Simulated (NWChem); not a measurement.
System: BNH6O2; SMILES of its parts N.OBO

The following NWChem deck was run.

```
start job
memory heap 200 mb stack 900 mb global 1100 mb
geometry units angstroms noautosym nocenter noautoz
  B      0.072829    -0.154760    -0.536954
  H      0.047957     0.055635    -1.756944
  O      1.337904    -0.543298    -0.010935
  H      1.201232    -1.319062     0.540253
  O     -1.036858    -0.874883    -0.001231
  H     -1.586082    -1.223914    -0.704685
  N     -0.106658     1.422936     0.097659
  H     -0.928508     1.903470    -0.267337
  H      0.725972     1.972569    -0.113249
  H     -0.192565     1.347116     1.112680
end
basis spherical
  B library cc-pvtz
  H library cc-pvtz
  O library cc-pvtz
  N library cc-pvtz
end
dft
  xc b3lyp
  iterations 150
  semidirect filesize 400000000
end
property
  efieldgrad
end
task dft property
```

Parts of the log:

```
             Northwest Computational Chemistry Package (NWChem) 7.3.0
             --------------------------------------------------------

                             Geometry "geometry" -> ""
                             -------------------------

 Output coordinates in angstroms (scale by  1.889725989 to convert to a.u.)

  No.       Tag          Charge          X              Y              Z
 ---- ---------------- ---------- -------------- -------------- --------------
    1 B                    5.0000     0.07282900    -0.15476000    -0.53695400
    2 H                    1.0000     0.04795700     0.05563500    -1.75694400
    3 O                    8.0000     1.33790400    -0.54329800    -0.01093500
    4 H                    1.0000     1.20123200    -1.31906200     0.54025300
    5 O                    8.0000    -1.03685800    -0.87488300    -0.00123100
    6 H                    1.0000    -1.58608200    -1.22391400    -0.70468500
    7 N                    7.0000    -0.10665800     1.42293600     0.09765900
    8 H                    1.0000    -0.92850800     1.90347000    -0.26733700
    9 H                    1.0000     0.72597200     1.97256900    -0.11324900
   10 H                    1.0000    -0.19256500     1.34711600     1.11268000

 Effective nuclear repulsion energy (a.u.)     129.5873014337

                              NWChem Property Module
                              ----------------------

  itol2e modified to match energy
  convergence criterion.

                                 NWChem DFT Module
                                 -----------------

 Summary of "ao basis" -> "ao basis" (spherical)
 ------------------------------------------------------------------------------
       Tag                 Description            Shells   Functions and Types
 ---------------- ------------------------------  ------  ---------------------
 B                          cc-pvtz                 10       30   4s3p2d1f
 H                          cc-pvtz                  6       14   3s2p1d
 O                          cc-pvtz                 10       30   4s3p2d1f
 N                          cc-pvtz                 10       30   4s3p2d1f

  itol2e modified to match energy
  convergence criterion.

[...]

          -----------------------
          Electric field gradient
          -----------------------

 1 a.u. = 0.324123 10**(16) esu/cm**3  ( or statvolts/cm**2 ) = 0.97174 10**(22) v/m**2

 ------------------------------------------------------------
   Atom      X         Y         Z
 ------------------------------------------------------------
    1 B    0.13763  -0.29245  -1.01470
 ------------------------------------------------------------

 Electric field gradient in molecular frame (a.u.)
         XX             YY             ZZ             XY             XZ             YZ
 ------------------------------------------------------------------------------------------
        0.051393      -0.169340       0.117947       0.018830       0.028729      -0.114758

 Principal components (a.u.) and orientation
 of principal axis w.r.t. absolute frame                      Asymmetry parameter eta
 --------------------------------------------------------------------------------------
       -0.212384       0.162169       0.050215                       0.527130

       -0.103292       0.188549       0.976617
        0.936749      -0.311676       0.159248
        0.334414       0.931293      -0.144430

 ------------------------------------------------------------
   Atom      X         Y         Z
 ------------------------------------------------------------
    2 H    0.09063   0.10513  -3.32014
 ------------------------------------------------------------

 Electric field gradient in molecular frame (a.u.)
         XX             YY             ZZ             XY             XZ             YZ
 ------------------------------------------------------------------------------------------
        0.080699       0.070017      -0.150715      -0.000379      -0.006276       0.038595

 Principal components (a.u.) and orientation
 of principal axis w.r.t. absolute frame                      Asymmetry parameter eta
 --------------------------------------------------------------------------------------
       -0.157426       0.081286       0.076140                       0.032690

        0.025711       0.956982       0.289005
       -0.167201      -0.280911       0.945057
        0.985588      -0.072620       0.152786

 ------------------------------------------------------------
   Atom      X         Y         Z
 ------------------------------------------------------------
    3 O    2.52827  -1.02668  -0.02066
 ------------------------------------------------------------

 Electric field gradient in molecular frame (a.u.)
         XX             YY             ZZ             XY             XZ             YZ
 ------------------------------------------------------------------------------------------
        0.262737      -0.451093       0.188355       0.149918      -0.332159       1.235657

 Principal components (a.u.) and orientation
 of principal axis w.r.t. absolute frame                      Asymmetry parameter eta
 --------------------------------------------------------------------------------------
       -1.467973       1.178330       0.289643                       0.605384

       -0.183982      -0.191496       0.964095
        0.769806       0.581815       0.262469
       -0.611187       0.790456       0.040371

 ------------------------------------------------------------
   Atom      X         Y         Z
 ------------------------------------------------------------
    4 H    2.27000  -2.49267   1.02093
 ------------------------------------------------------------

[...]
```

Level: B3LYP/cc-pVTZ. Geometry: optimised at PBE0/def2-SVP. B3LYP is NWChem's, with the RPA form of VWN correlation. NWChem prints the field gradient with the sign opposite to the second derivative of the potential.
